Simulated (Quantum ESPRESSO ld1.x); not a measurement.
The numbers below are computed, except where a source is named.
Q: These are the eigenvalues of the occupied orbitals of an atom or ion with whole-number occupations (hartree). Code: ld1.x of Quantum ESPRESSO 7.5. Model: scalar-relativistic Kohn-Sham, revPBE, spin-unpolarised, spherical densities, point nucleus.

| orbital | eigenvalue |
|---|---|
| 1s | -5072.85 |
| 2s | -1037.27 |
| 2p | -854.762 |
| 3s | -325.741 |
| 3p | -275.661 |
| 3d | -237.255 |
| 4s | -137.786 |
| 4p | -120.373 |
| 4d | -105.300 |
| 4f | -91.3239 |

Which element is it, and in what charge state? The configuration may be excited.

A: Z = 98, californium, charge +48: Cf48+ in [Kr] 4d10 4f4. The list shows which subshells hold electrons but not how many an open one holds; the 1s level, -5072.8 hartree, gives Z - s = 100.7 by -(Z - s)^2/2, which with screening and relativity narrows Z to a few neighbours, and the depths of the outer levels then fix element, charge and occupations together.

The calculation behind this took 0.72 s (wall time) on one thread of Intel Xeon at 2.6 GHz. The host was shared with other jobs.
